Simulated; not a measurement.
The numbers below are computed, except where a source is named.
Species: Sm21+. Configuration: [Ar] 3d10 4s2 4p5.5 4d5 5p0.5 (fractional occupations, a model configuration). Level of theory: scalar-relativistic Kohn-Sham, PBE, spin-polarised, spherical densities, point nucleus; open shells are filled with parallel spins first (spin-orbit coupling, left out, can overturn this in heavy ions) (a radial shooting solver on a logarithmic mesh with Libxc functionals).

Normalised radial functions P(r) = r R(r), r in bohr:

r	4d down
0.002645	0.0001
0.003444	0.0003
0.004485	0.0005
0.005839	0.0011
0.007604	0.0023
0.009901	0.0047
0.01289	0.0096
0.01679	0.0192
0.02186	0.0374
0.02824	0.0699
0.03677	0.1284
0.04788	0.2249
0.06234	0.3705
0.08118	0.5626
0.1057	0.7655
0.1376	0.8918
0.1792	0.8084
0.2334	0.4000
0.3039	-0.3089
0.3957	-1.0632
0.5152	-1.4746
0.6656	-1.3329
0.8667	-0.8091
1.128	-0.3132
1.469	-0.0689
1.913	-0.0074
2.491	-0.0003
3.244	0.0000

4d down (empty): eigenvalue -641.57 eV, 1 radial node at r = 0.273 bohr, <r> = 0.583 bohr, 90 % of the charge inside 0.854 bohr.

Time and hardware: the run behind this took 0.19 s of wall time on one thread (processor not recorded).
